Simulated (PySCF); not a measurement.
# L and K shells in Cu(NCMe)(OH)

Cu(NCMe)(OH), C2H4CuNO (singlet state).
Geometry (PBE0-D3(BJ)/def2-SVP, Å), atoms numbered from 1 in this order:
```
atom  x, y, z in Å
Cu1    0.020    0.003   -2.197
N2    -0.011    0.067   -0.372
C3    -0.027    0.099    0.784
C4    -0.051    0.134    2.230
H5    -0.611    1.016    2.575
H6     0.974    0.186    2.625
H7    -0.539   -0.771    2.621
O8     0.017    0.013   -3.972
H9     0.360   -0.816   -4.320
```

Method used: delta-SCF UKS SCAN, pcX-2 on the ionised atom (unc-x2c-TZVPall on a metal), pcseg-1 elsewhere, spin-free X2C in PySCF 2.14.0. Each binding energy is the total energy of the core-ionised species, with the hole localised on one atom, minus that of the ground state; both are solved self-consistently, so orbital relaxation is included. Spin–orbit coupling isn't in the SCF: each 2p doublet comes from a relaxed spin-free hole plus a matrix of the shell (mean-field spin–orbit coupling and the ground-state 2p splitting), with 2p3/2 averaged over its two sublevels. The splitting includes the ligand field, and 2p3/2 is the mean of two sublevels.

Problem. Give the 2p3/2 and 2p1/2 binding energies and the splitting.

Solution. 
```csv
atom,environment,2p3/2 (eV),2p1/2 (eV),splitting (eV),mean of the shell (eV)
Cu1,copper bonded to N and O,937.58,958.24,20.66,944.47
```

Problem. And the 1s levels of the other atoms?

Solution. C4 (carbon bonded to C and 3 H) 293.16 eV; O8 (oxygen bonded to Cu and H) 535.46 eV.

The list is incomplete; no value stands for C 1s of C3 (hole states with ⟨S²⟩ of 1 or more are left out). No level of nitrogen is listed. Satellites of the metal's 2p lines aren't described. Geometry: PBE0-D3(BJ)/def2-SVP; no solvent, vibrations or thermal averaging. Metal 2p energies of this one-determinant scheme are less reliable than its 1s energies.

Hardware: an Arm Neoverse V2 with one thread, on a shared host. Cost: 36 s wall, 0.52 GiB resident at most.
